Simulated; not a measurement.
Ac I, 89 electrons, occupied as [Rn] 6d1 7s2.

All-electron calculation, scalar-relativistic Kohn-Sham, r2SCAN, spin-polarised, spherical densities, finite nucleus; open shells are filled with parallel spins first (spin-orbit coupling, left out, can overturn this in heavy ions); meta-GGA in the generalised Kohn-Sham scheme; Fermi nuclear charge, rms radius 5.6697 fm. Program: a radial shooting solver on a logarithmic mesh with Libxc functionals.

Energy parts (Ry):
total: -51389.0832
kinetic: 59593.7615
electron-nucleus: -129359.9896
Hartree: 19267.5174
exchange-correlation: -890.3725

Orbitals (lengths in bohr, moments of r in powers of bohr; r(max) is where P^2 peaks):
| orbital | occ. | eigenvalue (Ry) | <r^4> | r(max) |
|---|---|---|---|---|
| 1s up | 1 | -7872.722 | 2.336e-07 | 0.008616 |
| 1s down | 1 | -7872.722 | 2.336e-07 | 0.008616 |
| 2s up | 1 | -1456.001 | 0.00003249 | 0.05078 |
| 2s down | 1 | -1456.000 | 0.00003249 | 0.05078 |
| 2p up | 3 | -1223.103 | 0.00002868 | 0.04302 |
| 2p down | 3 | -1223.102 | 0.00002868 | 0.04302 |
| 3s up | 1 | -364.1311 | 0.001147 | 0.1434 |
| 3s down | 1 | -364.1310 | 0.001147 | 0.1434 |
| 3p up | 3 | -298.6544 | 0.001339 | 0.1454 |
| 3p down | 3 | -298.6541 | 0.001339 | 0.1454 |
| 3d up | 5 | -238.6552 | 0.001034 | 0.1188 |
| 3d down | 5 | -238.6545 | 0.001034 | 0.1188 |
| 4s up | 1 | -91.09786 | 0.02367 | 0.3203 |
| 4s down | 1 | -91.09719 | 0.02367 | 0.3203 |
| 4p up | 3 | -69.59890 | 0.03239 | 0.3406 |
| 4p down | 3 | -69.59838 | 0.03239 | 0.3406 |
| 4d up | 5 | -46.80933 | 0.04153 | 0.3444 |
| 4d down | 5 | -46.80863 | 0.04152 | 0.3444 |
| 4f up | 7 | -22.33349 | 0.05200 | 0.3027 |
| 4f down | 7 | -22.33261 | 0.05199 | 0.3027 |
| 5s up | 1 | -19.61931 | 0.4621 | 0.6751 |
| 5s down | 1 | -19.61604 | 0.4622 | 0.6751 |
| 5p up | 3 | -13.14302 | 0.7616 | 0.7485 |
| 5p down | 3 | -13.14001 | 0.7622 | 0.7485 |
| 5d up | 5 | -6.01417 | 1.699 | 0.8559 |
| 5d down | 5 | -6.01202 | 1.698 | 0.8559 |
| 6s up | 1 | -3.06133 | 12.26 | 1.470 |
| 6s down | 1 | -3.05431 | 12.01 | 1.468 |
| 6p up | 3 | -1.54284 | 30.06 | 1.754 |
| 6p down | 3 | -1.51650 | 29.06 | 1.746 |
| 6d up | 1 | -0.17880 | 402.2 | 2.643 |
| 6d down | 0 | -0.12963 | 475.1 | 2.627 |
| 7s up | 1 | -0.30969 | 658.0 | 3.766 |
| 7s down | 1 | -0.27628 | 795.7 | 3.879 |

The highest occupied level is 6d up at -2.433 eV. Summed over all electrons, <r^2> = 112.3 bohr^2, which gives a Langevin (diamagnetic) susceptibility term of -88.9 x 10^-6 cm^3/mol. For comparison, the ionisation energy in NIST's Atomic Spectra Database is 5.380 eV (measured). In exact Kohn-Sham theory the highest level is minus the ionisation energy, but local and semilocal functionals leave it too shallow, through self-interaction and a potential that decays too fast; potentials with the right tail come closer. The density falls to 0.001 e/bohr^3 at r = 5.58 bohr.

Time and hardware: the run behind this took 0.3 s of wall time on one thread (processor not recorded).
